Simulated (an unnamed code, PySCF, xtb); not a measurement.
Constitutional and geometric isomers with formula C5H5F. Isolated molecules, 0 K electronic values unless said otherwise. One relaxed conformer stands for each flexible species; it need not be the lowest. Strings in code marks are SMILES.

Quantity: electronic energy of isomers of C5H5F relative to `FC1=CC=CC1`, in kcal/mol. The restricted reference of `C#C/C=C/CF`, `C#C/C=C\CF`, `FC1=CC=CC1`, `FC1C=CC=C1`, `CC1=CC(F)=C1`, `C#C/C=C(\C)F`, `C=C=C=CCF` and `FCC1=CC=C1` is unstable towards unrestricted orbitals.

Level 1: frozen-core CCSD(T)/cc-pVTZ // B3LYP-D3(BJ)/def2-TZVP (unnamed code)
Level 2: TPSSh-D3(BJ)/def2-TZVP // B3LYP-D3(BJ)/def2-TZVP (PySCF)
Level 3: frozen-core MP2/cc-pVTZ // B3LYP-D3(BJ)/def2-TZVP (unnamed code)
Level 4: GFN2-xTB (xtb)

| species | level 1 | level 2 | level 3 | level 4 |
|---|---|---|---|---|
| `C=C=C=CCF` | 41.0 | 37.2 | 44.6 | 45.1 |
| `C#C/C=C\CF` | 32.6 | 34.1 | 33.1 | 39.0 |
| `C#C/C=C/CF` | 32.8 | 34.3 | 33.3 | 39.2 |
| `C#CC1(F)CC1` | 42.0 | 43.1 | 40.5 | 37.6 |
| `FCC1=CC=C1` (F–C–C–C torsion 124°) | 64.4 | 65.9 | 67.8 | 66.1 |
| `FC1C=CC=C1` | 4.67 | 5.77 | 5.71 | 8.20 |
| `C#C/C=C(\C)F` | 25.5 | 26.8 | 25.4 | 32.0 |
| `CC1=CC(F)=C1` | 58.8 | 59.1 | 61.5 | 58.0 |
| `CC(F)=C1C=C1` | 56.6 | 51.9 | 57.3 | 55.5 |
